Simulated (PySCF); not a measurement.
CH₇BO, neutral, multiplicity 1. Atoms are numbered in the order given.

```xyz
10

B     -1.2741    -0.2867    -0.5903
H     -1.6946    -0.7566     0.4529
H     -1.5707     0.8730    -0.7794
H     -1.3701    -1.0152    -1.5554
C      0.7853     0.5164     0.8111
O      0.3738    -0.2186    -0.3719
H      0.3063     0.0932     1.7047
H      0.4357     1.5413     0.6553
H      1.8797     0.4885     0.8851
H      0.6819    -1.1405    -0.3029
```

The structure is a stationary point at PBE-D3(BJ)/def2-TZVP.

Calculation: r2SCAN/def2-TZVPD in PySCF.

Mulliken values depend strongly on the basis, most of all with diffuse functions as here. ESP charges are fitted to the potential on shells at 1.4 to 2.0 van der Waals radii. Atomic charges (e):

```json
[
 {"atom": "B1", "meta-Löwdin": "-0.30", "Mulliken": "-0.16", "IAO": "-0.28", "ESP fit": "-0.05"},
 {"atom": "H2", "meta-Löwdin": "-0.04", "Mulliken": "-0.07", "IAO": "-0.04", "ESP fit": "-0.11"},
 {"atom": "H3", "meta-Löwdin": "-0.02", "Mulliken": "-0.09", "IAO": "-0.02", "ESP fit": "-0.07"},
 {"atom": "H4", "meta-Löwdin": "-0.02", "Mulliken": "-0.08", "IAO": "-0.02", "ESP fit": "-0.11"},
 {"atom": "C5", "meta-Löwdin": "-0.13", "Mulliken": "-0.35", "IAO": "-0.22", "ESP fit": "-0.33"},
 {"atom": "O6", "meta-Löwdin": "-0.28", "Mulliken": "-0.21", "IAO": "-0.32", "ESP fit": "-0.27"},
 {"atom": "H7", "meta-Löwdin": "0.13", "Mulliken": "0.23", "IAO": "0.16", "ESP fit": "0.16"},
 {"atom": "H8", "meta-Löwdin": "0.15", "Mulliken": "0.19", "IAO": "0.18", "ESP fit": "0.20"},
 {"atom": "H9", "meta-Löwdin": "0.13", "Mulliken": "0.18", "IAO": "0.16", "ESP fit": "0.15"},
 {"atom": "H10", "meta-Löwdin": "0.37", "Mulliken": "0.36", "IAO": "0.39", "ESP fit": "0.43"}
]
```
